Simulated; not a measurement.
Species: neutral americium. Configuration: [Rn] 5f7 6d1 7s1 (not the ground configuration).

Method: scalar-relativistic Kohn-Sham, PBEsol, spin-unpolarised, spherical densities, finite nucleus; Fermi nuclear charge, rms radius 5.9048 fm; computed with a radial shooting solver on a logarithmic mesh with Libxc functionals.

Energy parts (Ry):
part                        energy
total                  -60717.5121
kinetic                 72286.5306
electron-nucleus      -154533.4229
Hartree                 22515.4225
exchange-correlation     -986.0423

Orbitals (lengths in bohr, moments of r in powers of bohr; r(max) is where P^2 peaks):
| orbital | occ. | eigenvalue (Ry) | <r^2> | <r^4> | r(max) |
|---|---|---|---|---|---|
| 1s | 2 | -9213.768 | 0.0002391 | 1.651e-07 | 0.007666 |
| 2s | 2 | -1744.324 | 0.003555 | 0.00002224 | 0.04597 |
| 2p | 6 | -1433.690 | 0.003232 | 0.00002090 | 0.03962 |
| 3s | 2 | -444.9102 | 0.02277 | 0.0007828 | 0.1304 |
| 3p | 6 | -359.3035 | 0.02472 | 0.0009556 | 0.1339 |
| 3d | 10 | -288.3752 | 0.02063 | 0.0007407 | 0.1096 |
| 4s | 2 | -115.3690 | 0.1044 | 0.01556 | 0.2897 |
| 4p | 6 | -87.42380 | 0.1228 | 0.02192 | 0.3111 |
| 4d | 10 | -60.47696 | 0.1334 | 0.02726 | 0.3139 |
| 4f | 14 | -32.37293 | 0.1300 | 0.02976 | 0.2707 |
| 5s | 2 | -25.87294 | 0.4382 | 0.2685 | 0.5966 |
| 5p | 6 | -17.07715 | 0.5600 | 0.4470 | 0.6644 |
| 5d | 10 | -8.13976 | 0.7713 | 0.8988 | 0.7468 |
| 5f | 7 | -0.15788 | 2.472 | 19.30 | 0.9566 |
| 6s | 2 | -3.69507 | 2.151 | 6.700 | 1.264 |
| 6p | 6 | -1.65240 | 3.458 | 18.38 | 1.529 |
| 6d | 1 | -0.07534 | 19.58 | 942.0 | 2.490 |
| 7s | 1 | -0.27631 | 19.43 | 606.4 | 3.454 |

The highest occupied level is 6d at -1.025 eV. The electron density at the nucleus is 8.74e+06 e/bohr^3 (large components only). Summed over all electrons, <r^2> = 97.84 bohr^2, which gives a Langevin (diamagnetic) susceptibility term of -77.5 x 10^-6 cm^3/mol.

Time and hardware: the run behind this took 0.26 s of wall time on one thread (processor not recorded).
